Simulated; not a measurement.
The numbers below are computed, except where a source is named.
Species: the oxygen ion O3+. Configuration: [He] 2s2 2p1 (the NIST ground configuration).

Level of theory: scalar-relativistic Kohn-Sham, PBEsol, spin-unpolarised, spherical densities, finite nucleus; Fermi nuclear charge, rms radius 2.6991 fm (a radial shooting solver on a logarithmic mesh with Libxc functionals).

Energy parts (eV):
| part | energy |
|---|---|
| total | -1930.475 |
| kinetic | 1929.374 |
| electron-nucleus | -4274.470 |
| Hartree | 589.070 |
| exchange-correlation | -174.450 |

Orbitals (lengths in bohr, moments of r in powers of bohr; <r^-3> diverges for s and p1/2; r(max) is where P^2 peaks):
| orbital | occ. | eigenvalue (eV) | <r^-3> | r(max) |
|---|---|---|---|---|
| 1s | 2 | -584.7716 | - | 0.1294 |
| 2s | 2 | -79.2315 | - | 0.8087 |
| 2p | 1 | -64.7585 | 8.415 | 0.7054 |

The highest occupied level is 2p at -64.759 eV. Summed over all electrons, <r^2> = 3.408 bohr^2, which gives a Langevin (diamagnetic) susceptibility term of -2.7 x 10^-6 cm^3/mol.

Timing: the run behind this took 0.05 s of wall time on one thread of AMD EPYC 7R43. The host was shared, so the time is rough.
